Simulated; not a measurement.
Reactions of AlH5N2Si (`[NH2][Al]1[NH][SiH2]1`).

Isolated molecules relaxed with PBE0-D4/def2-TZVP; ΔE leaves out vibrations. CBS: MP2 limit from def2 TZ/QZ plus the TZ coupled-cluster correction, frozen cores. This one scheme is used for every species, atoms too. Open shells (•) are unrestricted, without spin–orbit coupling. Spin–orbit coupling would lower the free atoms: a little for Al, Si. Bonds to Br are less sure, by a few kJ/mol each and by 10 to 20 or more in all where they break to atoms, as the def2 sets lack core-valence functions. Scalar relativity is left out up to krypton. One conformer a species, not always the lowest.

Problem. Order these by ΔE at CCSD(T)/CBS, lowest first. (An estimate is asked.)
A. `[NH2][Al]1[NH][SiH2]1` + H₂ → `[NH]1[AlH][SiH2]1` + NH₃
B. `[NH2][Al]1[NH][SiH2]1` + `CC(F)Br` → `[Br][Al]1[NH][SiH2]1` + `CC(N)F`
C. `[NH2][Al]1[NH][SiH2]1` + HBr → `[Br][Al]1[NH][SiH2]1` + NH₃
D. `[NH2][Al]1[NH][SiH2]1` → Al• + 5 H• + 2 N• + Si•

Solution. B (-98.9 kJ/mol), C (-81.4 kJ/mol), A (+62.4 kJ/mol), D (+2898.8 kJ/mol).

Largest T1 diagnostic: 0.018, for Al•.

Wall-clock times of runs on species here (2 to 10 atoms): PBE0-D4/def2-TZVP relaxation (8 runs), 0.15 to 37 s each; PBE0-D4/def2-TZVP vibrational analysis (8 runs), 0.15 s to 2.8 min each. They ran on 2 threads of various AMD EPYC and Arm Neoverse processors (where recorded). Some hosts were shared with other jobs. The program was a development build.
